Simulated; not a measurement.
One change: `[CH3][In]([F])[SeH]` becomes `[CH3][In]([F])[C]#N`.

PBE0-D4/def2-TZVP geometries, multiplicity 1. Each molecule was computed in one conformer, which needn't be the lowest.

Elements past krypton have def2 core potentials. Scalar relativity is left out up to krypton. Spin–orbit coupling is left out; it splits and shifts lone-pair levels of the heavy atoms by tenths of an eV.

```csv
property,`[CH3][In]([F])[SeH]`
size of the dipole moment (PBE/def2-TZVPP) / D,2.84
HOMO energy (PBE/def2-TZVPP) / eV,-6.19
HOMO–LUMO gap (B3LYP/def2-TZVPP) / eV,5.47
HOMO energy (PBE0/def2-TZVPP) / eV,-7.32
HOMO–LUMO gap (ωB97M-V/def2-TZVPP) / eV,9.79
LUMO energy (PBE0/def2-TZVPP) / eV,-1.30
```

(1) Give the same properties after the change, and the shifts. (Best estimate.)

## Answers

(1) The calculation gave: 
```json
{"property": "size of the dipole moment (PBE/def2-TZVPP) / D", "`[CH3][In]([F])[C]#N`": "5.04", "shift": "2.20"}
{"property": "HOMO energy (PBE/def2-TZVPP) / eV", "`[CH3][In]([F])[C]#N`": "-7.79", "shift": "-1.60"}
{"property": "HOMO–LUMO gap (B3LYP/def2-TZVPP) / eV", "`[CH3][In]([F])[C]#N`": "6.56", "shift": "1.09"}
{"property": "HOMO energy (PBE0/def2-TZVPP) / eV", "`[CH3][In]([F])[C]#N`": "-9.25", "shift": "-1.93"}
{"property": "HOMO–LUMO gap (ωB97M-V/def2-TZVPP) / eV", "`[CH3][In]([F])[C]#N`": "10.95", "shift": "1.16"}
{"property": "LUMO energy (PBE0/def2-TZVPP) / eV", "`[CH3][In]([F])[C]#N`": "-2.16", "shift": "-0.86"}
```

With PBE0 the HOMO falls by 1.93 eV and the LUMO falls by 0.86 eV, so the gap widens by about 1.07 eV. PBE moves the HOMO by -1.60 eV and ωB97M-V by -2.02 eV. Dipoles are sizes alone; their direction can turn.

B3LYP here is the variant with VWN-RPA as its local correlation; programs differ in this.

Positive LUMOs are unbound, so they and the gaps depend on the basis.

Wall-clock times of runs on species here (8 atoms): PBE0-D4/def2-TZVPP single point (2 runs), 3.3 to 6 s each; B97M-V/def2-TZVPP single point (2 runs), 9 to 13 s each; wB97M-V/def2-TZVPP single point (2 runs), 12 to 16 s each; PBE0-D4/def2-TZVP relaxation (2 runs), 33 to 48 s each; PBE0-D4/def2-TZVP vibrational analysis (2 runs), 1.9 to 4.8 min each. They ran on 2 to 4 threads (processor not recorded). The program was a development build.
